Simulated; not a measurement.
Reaction (ligand exchange at the Si–O bond): `[SiH3]OC[SiH2]Cl` + `NBO` → `OBN[SiH3]` + `OC[SiH2]Cl`

Gas-phase electronic energies from the program, PBE0-D4/def2-TZVP geometries. CCSD(T)/CBS is the MP2 limit (def2-TZVPP, def2-QZVPP) plus CCSD(T) − MP2 in def2-TZVPP, frozen cores. This one scheme is used for every species. DFT in def2-TZVPP. B3LYP here is the variant with VWN-RPA as its local correlation; programs differ in this. One conformer a species, not always the lowest.

CCSD(T)/CBS gives +40.9 kJ/mol.

(1) Another level gave +40.8 kJ/mol. Which?
A. ωB97M-V/def2-TZVPP
B. HF/def2-TZVPP
C. PBE-D4/def2-TZVPP
D. B3LYP/def2-TZVPP

Largest T1 diagnostic among the species: 0.012.

Results:

(1) A. ωB97M-V 40.8, B3LYP 45.7, PBE-D4 36.0, HF/def2-TZVPP 51.7 kJ/mol.

In def2-TZVPP, CCSD(T) changes the Hartree–Fock value by −10.0 kJ/mol (the triples alone add −1.5 kJ/mol) and MP2 changes it by −8.8 kJ/mol.

CCSD(T)/CBS has its own doubt, a few kJ/mol and more with outer-core shells, so smaller differences from it don't rank the levels.

Wall times of runs on species here: PBE0-D4/def2-TZVP vibrational analysis (3 runs), 62 s to 2.5 min each. They ran on 2 threads of Arm Neoverse V1 or Intel Xeon 6975P-C (where recorded). Some shared hosts; development build.
